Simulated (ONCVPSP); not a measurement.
Before and after: ONCV potential for mendelevium

ONCVPSP 4.0.1 input, shortened (lines: element, Z, core and valence counts, functional; n l f; lmax; l rc ep ncon nbas qcut; lloc lpopt rc5 dvloc0; l nproj debl; icmod fcfact rcfact), PBE, scalar-relativistic:

```
  Md 101.00   13    5        4      upf
    1    0    2.00
    2    0    2.00
    2    1    6.00
    3    0    2.00
    3    1    6.00
    3    2   10.00
    4    0    2.00
    4    1    6.00
    4    2   10.00
    4    3   14.00
    5    0    2.00
    5    1    6.00
    5    2   10.00
    5    3   12.50
    6    0    2.00
    6    1    6.00
    6    2    0.50
    7    0    2.00
    3
    0    2.30    0.00    5    8    5.00
    1    1.80    0.00    4    9    5.00
    2    2.35    0.00    4    8    4.10
    3    1.40    0.00    3    8   11.70
    3    5    1.40    0.00
    0    2    4.00
    1    2    1.50
    2    2    2.80
    3    0    2.60
    0    0.00    0.00
```

Change: f: qcut 14.2.

Cutoffs: the cutoffs (Ha) at which the residual kinetic energy of the hardest occupied pseudo-wave falls to 1 and 0.1 mHa per electron; they do not see the model core or the augmentation charge, which bear on the density cutoff. Errors are all-electron minus pseudo energies relative to the spin-unpolarised reference configuration.

**Question.** Predict the effect on cutoff, ghosts and configuration errors.

**Answer.** The potential gets harder (56 Ha and 76 Ha → 69 Ha and 78 Ha); the bound ghosts move from s to p, s; the lowest positive-energy flag moves from p at 2.8 eV to d at 82.9 eV; of the 3 tests that both files solve, the error grows in 0 and shrinks in 1 by more than 15 % and 0.3 meV (median size 27.0 → 29.1 meV); the range in which the d phases agree narrows (upper end 4.0 → 3.0). The waves are optimised to have the least kinetic energy above qcut, so the cutoff follows it (qcut²/2 in Ha).

```csv
quantity,base,changed
"cutoff, loose",56 Ha,69 Ha
"cutoff, tight",76 Ha,78 Ha
loose cutoff by channel,"s 10 Ha, p 14 Ha, d 6.3 Ha, f 56 Ha","s 10 Ha, p 14 Ha, d 6.3 Ha, f 69 Ha"
bound ghosts,s,"s, p"
GHOST(+) flags under 300 eV,"p at 2.8 eV, d at 111.0 eV",d at 82.9 eV
tests with a reliable result,3 of 4,3 of 4
"error for 5f13 6s2 6p6 6d0 7s2, meV [ΔE -3.04 eV]",-27,-29
"error for 5f13 6s2 6p6 6d0 7s1, meV [ΔE 3.77 eV]",-28,-30
"error for 5f12 6s2 6p6 6d1 7s1, meV [ΔE 11.74 eV]",+13,+7.8
s: phases at 2.34 bohr within 0.05 rad from the reference energy up to (Ha; the scan ends near 5),4.3,4.1
p: phases at 1.83 bohr within 0.05 rad from the reference energy up to (Ha; the scan ends near 5),to the end of the scan,to the end of the scan
d: phases at 2.38 bohr within 0.05 rad from the reference energy up to (Ha; the scan ends near 5),4.0,3.0
f: phases at 1.42 bohr within 0.05 rad from the reference energy up to (Ha; the scan ends near 5),1.9,2.6
```

 A true bound ghost makes a file unfit for plane-wave use even where its test errors are small: the radial tests pick states by their node count and pass the ghost by.

Of two timed runs behind this, the shorter took 7.1 s of wall time and the longer 7.3 s, on one thread (processor not recorded).
